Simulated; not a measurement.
Reactions of C2H9NOSi, SMILES `CO[SiH](C)N`.

Computed with an electronic-structure code on PBE0-D4/def2-TZVP structures; ΔE is electronic, products minus reactants. CCSD(T)/CBS is the MP2 limit (def2-TZVPP, def2-QZVPP) plus CCSD(T) − MP2 in def2-TZVPP, frozen cores. This one scheme is used for every species. Functionals use def2-TZVPP. def2 core potentials past Kr. For Ga, Se, Te outer-core shells are correlated without core-valence functions, which leaves a few kJ/mol of doubt a bond. Scalar relativity is left out up to krypton. Each species was taken in one conformer, which may not be the lowest.

```tsv
reaction	CCSD/CBS(def2) (eV)	B2PLYP (eV)	PBE0-D4 (eV)	ωB97X-V (eV)	CCSD(T)/CBS(def2) (eV)
`CO[SiH](C)N` + `C[Si](O)(F)[TeH]` → `C[SiH](N)[TeH]` + `CO[Si](C)(O)F`	-0.19	-0.16	-0.17	-0.15	-0.18
`CO[SiH](C)N` + SiH₄ → `CO[SiH](N)[SiH3]` + CH₄	0.10	0.09	-0.02	0.07	0.08
`CO[SiH](C)N` + H₂Se → `C[SiH](N)[SeH]` + CH₃OH	0.42	0.46	0.33	0.45	0.40
`CO[SiH](C)N` + `[CH3][AlH][C]#N` → `[CH3][Al]([CH3])[C]#N` + `C[SiH](N)O`	-1.09	-1.07	-1.08	-1.01	-1.11
`CO[SiH](C)N` + `NBCl` → `CNBCl` + `CO[SiH2]N`	0.80	0.77	0.81	0.78	0.81
`CO[SiH](C)N` + `N[SiH](O)Cl` → `CO[SiH](N)Cl` + `C[SiH](N)O`	0.01	0.01	0.02	0.01	0.01
`CO[SiH](C)N` + `[OH][GaH][OH]` → `C[O][GaH][OH]` + `CO[SiH2]N`	1.13	1.06	1.12	1.07	1.13
`CO[SiH](C)N` + `O[SiH3]` → `C[SiH](N)O[SiH3]` + CH₃OH	-0.23	-0.21	-0.21	-0.20	-0.22
```

Largest T1 diagnostic: 0.015, for `[OH][GaH][OH]`.

Wall-clock times of runs on species here: PBE0-D4/def2-TZVP vibrational analysis (14 runs), 1.7 s to 2.7 min each. They ran on 2 to 4 threads of AMD EPYC 7R13 or Arm Neoverse V1 (where recorded), plus one NVIDIA H100 GPU for one of the runs. Some shared hosts and GPUs; development build.
